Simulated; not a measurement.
Fm62+, configuration [Kr] 4d1 6d1 (not the ground configuration).

Method: Dirac Kohn-Sham, BLYP, spin-unpolarised, spherical densities, finite nucleus; open shells are shared between the two j in proportion to 2j + 1; Fermi nuclear charge, rms radius 5.89 fm (estimated from 0.836 A^(1/3) + 0.57 fm); computed with a radial shooting solver on a logarithmic mesh with Libxc functionals.

Energy parts (hartree):
part                       energy
total                 -31606.7129
kinetic                41568.4530
electron-nucleus      -78197.1670
Hartree                 5428.6978
exchange-correlation    -406.6966

Orbitals (lengths in bohr, moments of r in powers of bohr; r(90%) holds 90 % of the orbital's charge):
orbital  occ.  eigenvalue (hartree)  r(90%)
1s1/2       2             -5362.709  0.0225
2s1/2       2             -1146.280  0.0788
2p1/2       2             -1115.017  0.0676
2p3/2       4             -899.7713  0.0827
3s1/2       2             -393.9285   0.189
3p1/2       2             -379.7937   0.181
3p3/2       4             -327.4744   0.207
3d3/2       4             -305.9569   0.183
3d5/2       6             -295.7694   0.190
4s1/2       2             -186.7879   0.364
4p1/2       2             -180.4014   0.361
4p3/2       4             -162.5987   0.398
4d3/2     0.4             -153.0867   0.387
4d5/2     0.6             -149.5673   0.396
6d3/2     0.4             -62.25329   0.982
6d5/2     0.6             -61.36131   0.996

The highest occupied level is 6d5/2 at -1669.7 eV. The electron density at the nucleus is 1.218e+07 e/bohr^3. Summed over all electrons, <r^2> = 1.660 bohr^2, which gives a Langevin (diamagnetic) susceptibility term of -1.31 x 10^-6 cm^3/mol. The density falls to 0.001 e/bohr^3 at r = 1.35 bohr.

Time and hardware: the calculation behind this took 0.12 s of wall time on one thread (processor not recorded).
